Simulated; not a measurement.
Program: an electronic-structure code.

The input (input.yaml):

```yaml
crystal:
  periodic: [false, false, false]
  atoms:
    - { symbol: Al, position_ang: [-0.063988, -0.278355, 0.261839] }
    - { symbol: O, position_ang: [-0.055338, -0.800798, 1.86459] }
    - { symbol: H, position_ang: [-0.817317, -1.107043, 2.345489] }
    - { symbol: F, position_ang: [1.365051, 0.179377, -0.38451] }
    - { symbol: O, position_ang: [-1.408519, -0.253586, -0.754481] }
    - { symbol: H, position_ang: [-2.289847, -0.512463, -0.505549] }
    - { symbol: H, position_ang: [0.495053, 2.303397, 0.546631] }
    - { symbol: H, position_ang: [-0.115795, 2.470071, 0.925391] }
basis:
  gaussian: { orbitals: "6-31G*" }
hamiltonian:
  xc: { name: BHLYP }
neb:
  order_check: false
  images: 3
  f_tol: 0.03
  max_iterations: 8
  climbing: true
  final_atoms:
    - { symbol: H, position_ang: [-0.09993658, 0.94917438, 2.42790188] }
    - { symbol: H, position_ang: [0.17589629, 2.07410359, -0.11575288] }
    - { symbol: H, position_ang: [-1.80998451, -0.79492938, -0.87701377] }
    - { symbol: O, position_ang: [-1.52520971, -0.24249463, -0.15566168] }
    - { symbol: F, position_ang: [1.29966775, -0.37868647, -0.6629371] }
    - { symbol: H, position_ang: [-0.91214622, -0.27835204, 1.88744519] }
    - { symbol: O, position_ang: [-0.05150908, 0.16715519, 1.87141729] }
    - { symbol: Al, position_ang: [0.03252205, 0.50462936, -0.07599893] }
  initial_path: idpp
```

Run as:

```bash
$ dft run input.yaml --threads 1 --pin off --max-ram 2048MiB --backend cpu --events-out ev --progress --plain --runs-dir out
```

Task: What does the program answer?

Result: The program refused the input.

```
Error: 6 input errors — fix all and re-run
  1. invalid value for `neb.final_atoms`: atom 0 is H but atom 0 of crystal.atoms is Al — the final endpoint must list the same atoms in the same order
  2. invalid value for `neb.final_atoms`: atom 1 is H but atom 1 of crystal.atoms is O — the final endpoint must list the same atoms in the same order
  3. invalid value for `neb.final_atoms`: atom 3 is O but atom 3 of crystal.atoms is F — the final endpoint must list the same atoms in the same order
  4. invalid value for `neb.final_atoms`: atom 4 is F but atom 4 of crystal.atoms is O — the final endpoint must list the same atoms in the same order
  5. invalid value for `neb.final_atoms`: atom 6 is O but atom 6 of crystal.atoms is H — the final endpoint must list the same atoms in the same order
  6. invalid value for `neb.final_atoms`: atom 7 is Al but atom 7 of crystal.atoms is H — the final endpoint must list the same atoms in the same order
```

The BHLYP/6-31G* path search behind this (8 atoms in its input) lasted 0.02 s of wall time on one thread of Arm Neoverse V2. The host was shared with other jobs. The program was a development build.
